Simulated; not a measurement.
All-electron atom: Cs in [Xe] 5d1 (not the ground configuration).

All-electron calculation, scalar-relativistic Kohn-Sham, r2SCAN, spin-unpolarised, spherical densities, finite nucleus; meta-GGA in the generalised Kohn-Sham scheme; Fermi nuclear charge, rms radius 4.8041 fm. Program: a radial shooting solver on a logarithmic mesh with Libxc functionals.

Energy parts (eV):
| part | energy |
|---|---|
| total | -211910.92 |
| kinetic | 223267.61 |
| electron-nucleus | -512737.71 |
| Hartree | 82799.54 |
| exchange-correlation | -5240.36 |

Orbitals (lengths in bohr, moments of r in powers of bohr; <r^-3> diverges for s and p1/2; r(max) is where P^2 peaks):
orbital  occ.  eigenvalue (eV)      <r^4>   r(max)  <r^-3>
1s          2        -35859.63  2.250e-06  0.01678       -
2s          2        -5643.420  0.0003780  0.09483       -
2p          6        -5059.322  0.0002749  0.07620    6588
3s          2        -1180.701    0.01574   0.2721       -
3p          6        -991.5651    0.01653   0.2663    1289
3d         10        -714.3126    0.01419   0.2207   176.5
4s          2        -225.9104     0.4346   0.6429       -
4p          6        -165.1070     0.5840   0.6730   260.2
4d         10         -76.2963      1.115   0.7205   28.35
5s          2         -28.1164      18.14    1.550       -
5p          6         -14.5568      39.01    1.782   30.47
5d          1          -0.5429      12270    3.104  0.3683
6s          0          -2.0605       3153    5.041       -
6p          0          -0.9504      13420    7.595  0.7863

The highest occupied level is 5d at -0.543 eV. The configuration is held as typed, so some empty levels lie below it. The electron density at the nucleus is 3.063e+05 e/bohr^3 (large components only).

Run time: the run behind this took 0.18 s of wall time on one thread (processor not recorded).
